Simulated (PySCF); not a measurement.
# `C=C1C=CC(B(F)F)=C1`, C$_{6}$H$_{5}$BF$_{2}$

Geometry (Å), atoms numbered from 1 in this order:
```xyz
14

C    -2.496   -0.428   -0.153
C    -1.223   -0.047   -0.007
C    -0.723    1.220    0.523
C     0.617    1.190    0.495
C     1.072   -0.097   -0.055
B     2.537   -0.528   -0.254
F     2.875   -1.704   -0.758
F     3.572    0.234    0.057
C    -0.039   -0.825   -0.351
H    -3.313    0.215    0.129
H    -2.751   -1.393   -0.558
H    -1.357    2.015    0.867
H     1.295    1.960    0.812
H    -0.066   -1.813   -0.769
```

The calculation used quadratic response CAM-B3LYP/aug-cc-pVDZ first hyperpolarisability, Taylor convention, gas phase (PySCF 2.14.0). Geometry: GFN2-xTB.

(1) Give the tensor of the second harmonic β(−2ω;ω,ω) at 1550 nm in the axes of these coordinates.

Results:

(1) In au, Taylor convention; rows are the first index (the induced dipole):
```tsv
	xx	yy	zz	xy	xz	yz
x	-186.7	+29.8	+27.0	+90.2	+41.0	-0.1
y	+82.1	-30.4	-9.5	+34.8	+2.3	-5.8
z	+37.6	-5.5	-12.7	+2.2	+27.5	-9.8
```
Norm of βᵢ = ⅓ Σⱼ (βᵢⱼⱼ + βⱼᵢⱼ + βⱼⱼᵢ): 136.6 au, hyper-Rayleigh value 89.8 au.

Time and hardware: the PySCF run behind this (14 atoms in its input) needed 62 s on one thread of Arm Neoverse V1, with a peak memory of 1.1 GiB. The host was shared with other jobs, which can slow a run.
